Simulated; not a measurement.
Reactions of Cl2GeH4Si (`Cl[SiH](Cl)[GeH3]`).

Isolated molecules relaxed with PBE0-D4/def2-TZVP; ΔE leaves out vibrations. CCSD(T)/CBS is the MP2 limit (def2-TZVPP, def2-QZVPP) plus CCSD(T) − MP2 in def2-TZVPP, frozen cores. This one scheme is used for every species. Functionals use def2-TZVPP. B3LYP here is the variant with VWN-RPA as its local correlation; programs differ in this. For Ge, Se outer-core shells are correlated without core-valence functions, which leaves a few kJ/mol of doubt a bond. Scalar relativity is left out up to krypton. One conformer a species, not always the lowest.

```tsv
reaction	CCSD(T)/CBS(def2) (kJ/mol)
`Cl[SiH](Cl)[GeH3]` + `C=C[Se][GeH3]` → `C=C[SiH](Cl)Cl` + `[GeH3][Se][GeH3]`	?
`Cl[SiH](Cl)[GeH3]` + `C=CC(N)=O` → `N[SiH](Cl)[GeH3]` + `C=CC(=O)Cl`	78
`Cl[SiH](Cl)[GeH3]` + `C=C[SiH2]N` → `C=C[SiH2]N[SiH](Cl)Cl` + GeH₄	-68
`Cl[SiH](Cl)[GeH3]` + `CO[SiH2]S` → `CO[SiH2][S][GeH3]` + `Cl[SiH2]Cl`	-38
`Cl[SiH](Cl)[GeH3]` + `O[SiH2][SiH](Cl)Cl` → `Cl[Si](Cl)(Cl)[GeH3]` + `O[SiH2][SiH2]Cl`	?
`Cl[SiH](Cl)[GeH3]` → `Cl[SiH2][GeH2][Cl]`	32
`Cl[SiH](Cl)[GeH3]` + H₂O → `O[SiH](Cl)Cl` + GeH₄	-93
`Cl[SiH](Cl)[GeH3]` + `BNC=C` → `B[N]([GeH3])C=C` + `Cl[SiH2]Cl`	14
`Cl[SiH](Cl)[GeH3]` + `C=[C]([AlH2])[SiH2]O` → `C=[C]([AlH2])[GeH3]` + `O[SiH2][SiH](Cl)Cl`	41
`Cl[SiH](Cl)[GeH3]` + `[OH][GeH3]` → `Cl[SiH](Cl)[O][GeH3]` + GeH₄	?
```

Question: Fill in the missing values. (Best estimate.)

Answer: The calculation gave: `Cl[SiH](Cl)[GeH3]` + `C=C[Se][GeH3]` → `C=C[SiH](Cl)Cl` + `[GeH3][Se][GeH3]`: -98.0 kJ/mol; `Cl[SiH](Cl)[GeH3]` + `O[SiH2][SiH](Cl)Cl` → `Cl[Si](Cl)(Cl)[GeH3]` + `O[SiH2][SiH2]Cl`: 0.0 kJ/mol; `Cl[SiH](Cl)[GeH3]` + `[OH][GeH3]` → `Cl[SiH](Cl)[O][GeH3]` + GeH₄: -121.0 kJ/mol.

Largest T1 diagnostic: 0.015, for `C=CC(=O)Cl`.

Wall-clock times of runs on species here (3 to 14 atoms): PBE0-D4/def2-TZVPP single point (25 runs), 0.2 to 9 s each on 2 to 4 threads, plus one NVIDIA H100 GPU for 3 of the runs; PBE0-D4/def2-TZVP vibrational analysis (19 runs), 0.8 s to 5.3 min each on 2 to 4 threads, plus one NVIDIA H100 GPU for one of the runs. They ran on various AMD EPYC, Arm Neoverse and Intel Xeon processors (where recorded). Some hosts and some GPUs were shared, so the times are rough. The program was a development build.
